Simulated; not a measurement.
Reactions of `CC(C)[O][InH2]`.

Computed with an electronic-structure code on PBE0-D4/def2-TZVP structures; ΔE is electronic, products minus reactants. CCSD(T)/CBS adds triple-zeta CCSD(T) − MP2 to the extrapolated MP2 energy (def2 sets, frozen cores). This one scheme is used for every species. Functionals use def2-TZVPP. B3LYP here is the variant with VWN-RPA as its local correlation; programs differ in this. def2 core potentials past Kr. For Ga, I, In, Se, Sn, Ti outer-core shells are correlated without core-valence functions, which leaves a few kJ/mol of doubt a bond. Scalar relativity is left out up to krypton. Each species was taken in one conformer, which may not be the lowest.

```json
{"reaction": "`CC(C)[O][InH2]` + `O=CC#CF` → `CC(C)[O][InH][F]` + `C#CC=O`", "B3LYP-D4 (kcal/mol)": "-45.8"}
{"reaction": "`CC(C)[O][InH2]` + `[OH][SnH2][F]` → `CC(C)[O][SnH2][F]` + `[OH][InH2]`", "B3LYP-D4 (kcal/mol)": "-0.7"}
{"reaction": "`CC(C)[O][InH2]` + `C[BH][AlH][F]` → `C[BH][Al]([CH3])[F]` + `CC[O][InH2]`", "B3LYP-D4 (kcal/mol)": "-6.7"}
{"reaction": "`CC(C)[O][InH2]` + `OC[SeH]` → `C[Se]CO` + `CC[O][InH2]`", "B3LYP-D4 (kcal/mol)": "2.9"}
{"reaction": "`CC(C)[O][InH2]` + `N[SiH]1N=C1F` → `CC(C)[O][InH][NH2]` + `FC1=N[SiH2]1`", "B3LYP-D4 (kcal/mol)": "16.9"}
{"reaction": "`CC(C)[O][InH2]` + `[NH2][Ga]([Cl])[Cl]` → `CC(C)[NH][Ga]([Cl])[Cl]` + `[OH][InH2]`", "B3LYP-D4 (kcal/mol)": "-2.5"}
{"reaction": "`CC(C)[O][InH2]` + `[AlH2][CH2][SiH3]` → `[SiH3][CH2][InH2]` + `CC(C)[O][AlH2]`", "B3LYP-D4 (kcal/mol)": "-18.4"}
{"reaction": "`CC(C)[O][InH2]` + `CB(O)S` → `CSB(C)O` + `CC[O][InH2]`", "B3LYP-D4 (kcal/mol)": "6.7"}
{"reaction": "`CC(C)[O][InH2]` + `NBO` → `CNBO` + `CC[O][InH2]`", "B3LYP-D4 (kcal/mol)": "12.2"}
{"reaction": "`CC(C)[O][InH2]` + `[OH][Ti]([OH])([OH])[I]` → `[InH2][I]` + `CC(C)[O][Ti]([OH])([OH])[OH]`", "B3LYP-D4 (kcal/mol)": "-24.9"}
```

Q: Give the CCSD(T)/CBS values in the same order. (Estimate.)

A: The calculation gave: -50.8, -0.9, -6.0, 3.5, 14.9, -3.0, -18.0, 7.7, 13.8, -24.4 kcal/mol.

Largest T1 diagnostic: 0.022, for `[OH][Ti]([OH])([OH])[I]`.

Wall-clock times of runs on species here (4 to 18 atoms): PBE0-D4/def2-TZVPP single point (27 runs), 0.96 to 13 s each on 2 to 4 threads, plus one NVIDIA H100 GPU for 7 of the runs; PBE0-D4/def2-TZVP vibrational analysis (23 runs), 18 s to 5.3 min each on 2 to 4 threads, plus one NVIDIA H100 GPU for 4 of the runs. They ran on various AMD EPYC, Arm Neoverse and Intel Xeon processors (where recorded). Some hosts and some GPUs were shared with other jobs. The program was a development build.
